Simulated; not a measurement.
Results of a calculation; reference values are marked as such.
Exchange energies: the exact (Fock) value of the Kohn-Sham orbitals and density-functional approximations, in hartree. Species: Mg [Ne] 3s2; At2+ [Hg] 6p3; Kr [Kr]. Level of theory: non-relativistic Kohn-Sham, LDA (Slater exchange, Perdew-Wang correlation), spin-polarised, spherical densities, point nucleus (a radial shooting solver on a logarithmic mesh with Libxc functionals). Every spin shell is full or empty, so the densities are truly spherical. Functionals are evaluated on that one density, not self-consistently.

functional,Mg,At2+,Kr
exact,-15.9138,-379.676,-93.6838
LDA,-14.563,-365.53,-88.536
B88,-15.945,-379.81,-93.767
PBE,-15.860,-378.28,-93.319
RPBE,-15.968,-378.71,-93.554
PW91,-15.925,-379.74,-93.727
OPTX,-15.928,-387.03,-94.525
WC,-15.665,-377.27,-92.805
AM05,-14.752,-366.23,-88.945
EV93,-16.221,-377.56,-93.671
APBE,-16.055,-380.46,-94.104
TPSS,-15.990,-377.90,-93.605
r2SCAN,-15.939,-378.87,-93.686
MS2,-15.973,-377.04,-93.296
TASK,-15.451,-372.89,-91.435

Cost: 3 timed runs behind this took 0.24 to 0.56 s of wall time each, on one thread (processor not recorded).
